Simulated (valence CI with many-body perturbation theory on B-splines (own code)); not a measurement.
# E1 line list for Db72+

Level of theory: valence CI with perturbative core correlation (CI+MBPT): five valence electrons over a frozen Dirac-Fock core [Ar] 3d10, a basis of 11 s, 11 p, 10 d, 8 f, 5 g, 2 h functions for each j, with the one-electron correlation potential Σ1, the two-electron term Σ2, the three-electron term Σ3, Breit, model QED; selected CI, second order for the rest, scaled by the run's own slope (own B-spline code, finite nucleus).

The last digits are not significant, and no measured levels were compared; by estimate large intervals hold to a few tenths of a per cent, small ones and those within an open d or f shell to about a per cent. Among the levels kept, up to 2200 cm⁻¹ of a level comes from second order outside the variational space, and about a tenth of that is noise between levels of different J, which matters for small intervals.

Lines 101 to 150 of 576 in falling wavelength, among levels below 1824.8 eV, chosen from the strongest by gf and those to the six lowest levels. Wavelengths and rates use the calculated energies. Electric multipoles are in the length gauge, E1 and E2 with the static RPA response of the core. Weak lines are less certain than strong ones. Lines between different terms over intervals too small for the method are left out, as are lines whose strength nearly cancels. Where a level lies close to another of its J and parity, the split of strength between their lines is uncertain. The highest levels of a list are the least certain.

Levels are named by their leading jj configuration (3d3/2^4 stands for four electrons in 3d with j = 3/2), which in mixed levels can hold well under half, so a name can repeat and another be missing. Letters in brackets count levels of one name in rising energy.

| λ vac (nm) | Upper | Lower | A (s⁻¹) | S (a.u.) with core polarisation | S without |
| --- | --- | --- | --- | --- | --- |
| 4.049 | (4s^2 4p1/2 4p3/2 4d3/2) J=3/2 [b] | (4s^2 4p1/2 4p3/2^2) J=3/2 | 2.99e+09 | 3.92e-04 | 4.03e-04 |
| 4.035 | (4s^2 4p1/2 4p3/2 4d3/2) J=1/2 [b] | (4s^2 4p1/2 4p3/2^2) J=3/2 | 5.23e+10 | 3.39e-03 | 3.53e-03 |
| 3.868 | (4s^2 4p1/2 4p3/2 4f7/2) J=7/2 [a] | (4s^2 4p1/2 4p3/2 4d5/2) J=5/2 [b] | 8.14e+10 | 1.86e-02 | 1.93e-02 |
| 3.863 | (4s^2 4p1/2 4d5/2 4f7/2) J=7/2 [a] | (4s^2 4p1/2 4d5/2^2) J=7/2 | 1.66e+11 | 3.78e-02 | 3.92e-02 |
| 3.861 | (4s^2 4p1/2 4p3/2 4f7/2) J=5/2 [a] | (4s^2 4p1/2 4p3/2 4d5/2) J=5/2 [b] | 1.01e+11 | 1.73e-02 | 1.79e-02 |
| 3.858 | (4s^2 4p1/2 4d5/2 4f7/2) J=9/2 [a] | (4s^2 4p1/2 4d5/2^2) J=9/2 | 1.65e+11 | 4.68e-02 | 4.85e-02 |
| 3.853 | (4s^2 4p1/2 4p3/2 4f7/2) J=7/2 [b] | (4s^2 4p1/2 4p3/2 4d5/2) J=7/2 [b] | 9.55e+10 | 2.16e-02 | 2.24e-02 |
| 3.845 | (4s 4p1/2^2 4p3/2 4f7/2) J=7/2 [b] | (4s 4p1/2^2 4p3/2 4d5/2) J=5/2 [b] | 2.47e+11 | 5.53e-02 | 5.73e-02 |
| 3.837 | (4s^2 4p1/2 4p3/2 4f7/2) J=9/2 [b] | (4s^2 4p1/2 4p3/2 4d5/2) J=7/2 [b] | 2.36e+11 | 6.57e-02 | 6.80e-02 |
| 3.831 | (4s 4p1/2^2 4p3/2 4f7/2) J=3/2 | (4s 4p1/2^2 4p3/2 4d5/2) J=1/2 | 3.15e+11 | 3.49e-02 | 3.62e-02 |
| 3.819 | (4s^2 4p1/2 4d3/2 4f7/2) J=7/2 [b] | (4s^2 4p1/2 4p3/2 4f5/2) J=5/2 [c] | 1.38e+11 | 3.04e-02 | 3.15e-02 |
| 3.816 | (4s^2 4p1/2 4p3/2 4f7/2) J=7/2 [b] | (4s^2 4p1/2 4p3/2 4d5/2) J=5/2 [b] | 1.57e+11 | 3.44e-02 | 3.57e-02 |
| 3.786 | (4s^2 4p1/2 4p3/2 4f7/2) J=3/2 | (4s^2 4p1/2 4p3/2 4d5/2) J=1/2 | 3.34e+11 | 3.58e-02 | 3.71e-02 |
| 3.786 | (4s^2 4p1/2 4p3/2 4f7/2) J=5/2 [b] | (4s^2 4p1/2 4p3/2 4d5/2) J=3/2 [b] | 3.40e+11 | 5.46e-02 | 5.65e-02 |
| 3.778 | (4s 4p1/2^2 4p3/2 4f7/2) J=7/2 [a] | (4s 4p1/2^2 4p3/2 4d5/2) J=7/2 [a] | 1.27e+11 | 2.71e-02 | 2.81e-02 |
| 3.775 | (4s 4p1/2^2 4p3/2 4f7/2) J=9/2 [a] | (4s 4p1/2^2 4p3/2 4d5/2) J=7/2 [a] | 2.50e+11 | 6.63e-02 | 6.86e-02 |
| 3.773 | (4s^2 4p1/2 4d5/2 4f7/2) J=5/2 [a] | (4s^2 4p1/2 4d5/2^2) J=5/2 | 3.22e+11 | 5.13e-02 | 5.31e-02 |
| 3.766 | (4s^2 4p1/2 4d5/2 4f7/2) J=3/2 [a] | (4s^2 4p1/2 4d5/2^2) J=3/2 | 3.60e+11 | 3.80e-02 | 3.93e-02 |
| 3.759 | (4s^2 4p1/2 4d3/2 4f7/2) J=5/2 [b] | (4s^2 4p1/2 4p3/2 4f5/2) J=3/2 [b] | 1.54e+11 | 2.42e-02 | 2.51e-02 |
| 3.741 | (4s 4p1/2^2 4p3/2 4f7/2) J=5/2 [a] | (4s 4p1/2^2 4p3/2 4d5/2) J=3/2 [a] | 3.85e+11 | 5.97e-02 | 6.18e-02 |
| 3.726 | (4s^2 4p1/2 4d3/2 4f7/2) J=9/2 [a] | (4s^2 4p1/2 4d3/2 4d5/2) J=9/2 | 7.63e+10 | 1.95e-02 | 2.02e-02 |
| 3.724 | (4s 4p1/2^2 4p3/2 4f7/2) J=5/2 [b] | (4s 4p1/2^2 4p3/2 4d5/2) J=3/2 [b] | 3.45e+11 | 5.28e-02 | 5.46e-02 |
| 3.714 | (4s^2 4p1/2 4d5/2 4f7/2) J=3/2 [b] | (4s^2 4p1/2 4d5/2^2) J=1/2 | 5.36e+11 | 5.42e-02 | 5.62e-02 |
| 3.711 | (4s^2 4p1/2^2 4f7/2) J=7/2 | (4s^2 4p1/2^2 4d5/2) J=5/2 | 5.92e+11 | 1.19e-01 | 1.24e-01 |
| 3.704 | (4s^2 4p1/2 4d3/2 4f7/2) J=5/2 [a] | (4s^2 4p1/2 4d3/2 4d5/2) J=3/2 [a] | 3.37e+11 | 5.07e-02 | 5.26e-02 |
| 3.702 | (4s^2 4p1/2 4d5/2 4f7/2) J=1/2 | (4s^2 4p1/2 4d5/2^2) J=1/2 | 7.18e+11 | 3.60e-02 | 3.73e-02 |
| 3.700 | (4s^2 4p1/2 4d3/2 4f7/2) J=7/2 [a] | (4s^2 4p1/2 4d3/2 4d5/2) J=5/2 | 4.06e+11 | 8.12e-02 | 8.42e-02 |
| 3.699 | (4s^2 4p1/2 4p3/2 4f7/2) J=7/2 [a] | (4s^2 4p1/2 4p3/2 4d5/2) J=5/2 [a] | 3.11e+11 | 6.21e-02 | 6.43e-02 |
| 3.695 | (4s^2 4p1/2 4d3/2 4f7/2) J=5/2 [b] | (4s^2 4p1/2 4d3/2 4d5/2) J=3/2 [b] | 3.28e+11 | 4.90e-02 | 5.08e-02 |
| 3.694 | (4s^2 4p1/2 4d3/2 4f7/2) J=3/2 | (4s^2 4p1/2 4d3/2 4d5/2) J=1/2 | 4.56e+11 | 4.54e-02 | 4.70e-02 |
| 3.692 | (4s 4p1/2^2 4p3/2 4f7/2) J=7/2 [a] | (4s 4p1/2^2 4p3/2 4d5/2) J=5/2 [a] | 3.69e+11 | 7.34e-02 | 7.60e-02 |
| 3.691 | (4s^2 4p1/2 4d5/2 4f7/2) J=7/2 [b] | (4s^2 4p1/2 4d5/2^2) J=5/2 | 8.28e+11 | 1.64e-01 | 1.70e-01 |
| 3.689 | (4s^2 4p1/2 4d5/2 4f7/2) J=5/2 [b] | (4s^2 4p1/2 4d5/2^2) J=5/2 | 1.72e+11 | 2.56e-02 | 2.65e-02 |
| 3.685 | (4s^2 4p1/2 4d3/2 4f7/2) J=9/2 [a] | (4s^2 4p1/2 4d3/2 4d5/2) J=7/2 | 4.26e+11 | 1.05e-01 | 1.09e-01 |
| 3.673 | (4s^2 4p1/2 4d5/2 4f7/2) J=5/2 [b] | (4s^2 4p1/2 4d5/2^2) J=3/2 | 9.04e+11 | 1.33e-01 | 1.38e-01 |
| 3.668 | (4s^2 4p1/2 4d3/2 4f7/2) J=7/2 [a] | (4s^2 4p1/2 4d3/2 4d5/2) J=7/2 | 1.80e+11 | 3.50e-02 | 3.63e-02 |
| 3.667 | (4s^2 4p1/2 4d3/2 4f7/2) J=3/2 | (4s^2 4p1/2 4d3/2 4d5/2) J=3/2 [a] | 2.48e+11 | 2.42e-02 | 2.51e-02 |
| 3.658 | (4s^2 4p1/2 4p3/2 4f7/2) J=5/2 [a] | (4s^2 4p1/2 4p3/2 4d5/2) J=3/2 [a] | 5.95e+11 | 8.63e-02 | 8.94e-02 |
| 3.658 | (4s^2 4p1/2 4d5/2 4f7/2) J=7/2 [b] | (4s^2 4p1/2 4d5/2^2) J=9/2 | 8.62e+10 | 1.67e-02 | 1.73e-02 |
| 3.657 | (4s^2 4p1/2 4d3/2 4f7/2) J=7/2 [b] | (4s^2 4p1/2 4p3/2 4f5/2) J=5/2 [b] | 2.75e+11 | 5.31e-02 | 5.50e-02 |
| 3.657 | (4s^2 4p1/2 4d5/2 4f7/2) J=9/2 [b] | (4s^2 4p1/2 4d5/2^2) J=9/2 | 8.38e+10 | 2.02e-02 | 2.10e-02 |
| 3.655 | (4s 4p1/2^2 4p3/2 4f7/2) J=7/2 [b] | (4s 4p1/2^2 4p3/2 4d5/2) J=7/2 [b] | 7.78e+10 | 1.50e-02 | 1.55e-02 |
| 3.654 | (4s^2 4p1/2 4d5/2 4f7/2) J=11/2 [b] | (4s^2 4p1/2 4d5/2^2) J=9/2 | 1.37e+12 | 3.96e-01 | 4.11e-01 |
| 3.652 | (4s^2 4p1/2 4p3/2 4f7/2) J=7/2 [b] | (4s^2 4p1/2 4p3/2 4d5/2) J=5/2 [a] | 1.94e+11 | 3.72e-02 | 3.86e-02 |
| 3.650 | (4s^2 4p1/2 4d3/2 4f7/2) J=11/2 | (4s^2 4p1/2 4d3/2 4d5/2) J=9/2 | 4.20e+11 | 1.21e-01 | 1.25e-01 |
| 3.650 | (4s 4p1/2^2 4p3/2 4f7/2) J=9/2 [b] | (4s 4p1/2^2 4p3/2 4d5/2) J=7/2 [b] | 3.07e+11 | 7.37e-02 | 7.63e-02 |
| 3.647 | (4s^2 4p1/2 4d3/2 4f7/2) J=5/2 [a] | (4s^2 4p1/2 4d3/2 4d5/2) J=5/2 | 2.07e+11 | 2.98e-02 | 3.09e-02 |
| 3.642 | (4s^2 4p1/2 4d3/2 4f5/2) J=9/2 | (4s 4p1/2^2 4p3/2 4d5/2) J=7/2 [b] | 1.75e+11 | 4.17e-02 | 4.32e-02 |
| 3.640 | (4s 4p1/2^2 4p3/2 4f7/2) J=3/2 | (4s 4p1/2^2 4p3/2 4d5/2) J=3/2 [a] | 2.59e+11 | 2.46e-02 | 2.55e-02 |
| 3.632 | (4s^2 4p1/2 4d5/2 4f7/2) J=9/2 [b] | (4s^2 4p1/2 4d5/2^2) J=7/2 | 1.68e+12 | 3.96e-01 | 4.11e-01 |

Cost: the run behind this took 5.2 min of wall time on one thread of Intel Xeon Platinum 8488C (Sapphire Rapids). The host was shared with other jobs, which can slow a run.
